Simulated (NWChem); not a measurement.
```
                   SMILES   formula  geometry optimised at
-  ----------------------  --------  ---------------------
A           [OH][BiH][OH]    BiH3O2    PBE-D3(BJ)/def2-SVP
B  [Cl][Sn]([F])([F])[Cl]   SnCl2F2    PBE-D3(BJ)/def2-SVP
C     [NH]=[Zr]([OH])[Cl]  ZrNH2OCl          PBE0/def2-SVP
D       [OH][Bi]([OH])[F]   BiH2O2F          PBE0/def2-SVP
```

**Question.** Rank by dipole moment, lowest first, as NWChem gives it at SCAN/def2-SVP; def2 core potentials past Kr. Flexible species stand in one conformer each, which need not be the lowest.

**Answer.** B (1.31 D), D (1.64 D), A (2.33 D), C (3.72 D)
